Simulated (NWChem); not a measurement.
|  | SMILES | formula | geometry optimised at |
|---|---|---|---|
| A | FB(F)B(F)F | B2F4 | PBE0/def2-SVP |
| B | CC(Cl)(Cl)Cl | C2H3Cl3 | PBE0/def2-SVP |
| C | BrCl | BrCl | PBE0/def2-SVP |
| D | BrC(Br)Cl | CHBr2Cl | PBE0/def2-SVP |

Question: Rank by dipole moment, lowest first, as NWChem gives it at BLYP/def2-TZVPD. Flexible species stand in one conformer each, which need not be the lowest.

Answer: A (0.00 D), C (0.47 D), D (0.89 D), B (1.75 D)
